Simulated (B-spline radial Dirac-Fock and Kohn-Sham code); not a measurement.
**Relativistic shifts of the levels of Pa⁶⁷⁺**

System: protactinium as Pa⁶⁷⁺, [Ar] 3d6.

Both columns are ΔSCF binding energies of the configuration average from a radial finite-basis atomic code: non-relativistic Hartree-Fock with a point nucleus, and Dirac-Fock with a finite nucleus and the Coulomb interaction alone, averaged over the two j levels with weights 2j+1.

| shell | Hartree-Fock (eV) | Dirac-Fock (eV) | shift (eV) | shift (%) |
| --- | --- | --- | --- | --- |
| 1s | 103590.0 | 118264.1 | +14674.07 | +14.17 |
| 2s | 21872.5 | 26027.2 | +4154.68 | +18.99 |
| 2p | 21315.4 | 22820.9 | +1505.50 | +7.06 |
| 3s | 8545.5 | 9755.1 | +1209.60 | +14.15 |
| 3p | 8292.1 | 8814.1 | +521.99 | +6.29 |
| 3d | 7887.9 | 7950.3 | +62.38 | +0.79 |

Relativity binds 1s, 2s, 2p, 3s, 3p, 3d more strongly, among those listed most of all 2s in relative terms.

Values without a named source are computed, but for edge energies of neutral atoms, which are taken from tables.
